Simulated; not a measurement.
MP2, SCS-MP2 and SOS-MP2 from spin components

System: CH$_{3}$, charge +1, singlet, at a GFN2-xTB geometry (a state made from the parent by changing its charge). Level: MP2/6-31G. Sums are taken with unrounded values, so a last digit can differ.

The input:
Input:
```yaml
crystal:
  periodic: [false, false, false]
  atoms:
    - {symbol: C, position_ang: [0.00000000, 0.00000000, 0.00000000]}
    - {symbol: H, position_ang: [-0.02919909, 1.10223453, -0.00753304]}
    - {symbol: H, position_ang: [0.96917603, -0.52580274, 0.00772045]}
    - {symbol: H, position_ang: [-0.93997694, -0.57643180, -0.00018741]}
basis:
  gaussian:
    orbitals: 6-31G
total_charge: 1
magnetization: {spin_polarized: false}
correlation: {method: mp2}
```

It gave an SCF energy of -39.214914 Eh, a same-spin correlation energy of -0.007780 Eh and an opposite-spin one of -0.058325 Eh.

Q: Work out the MP2, SCS-MP2 (6/5 and 1/3) and SOS-MP2 (1.3 and 0) correlation and total energies.

A: MP2: -0.058325 + (-0.007780) = -0.066104 Eh, total -39.281018 Eh, as the program printed. SCS-MP2: 1.2 × (-0.058325) + (-0.007780)/3 = -0.072583 Eh, total -39.287497 Eh. SOS-MP2: 1.3 × (-0.058325) = -0.075822 Eh, total -39.290736 Eh. Opposite spins carry 88 % of the MP2 correlation; same-spin pairs are already kept apart by exchange.
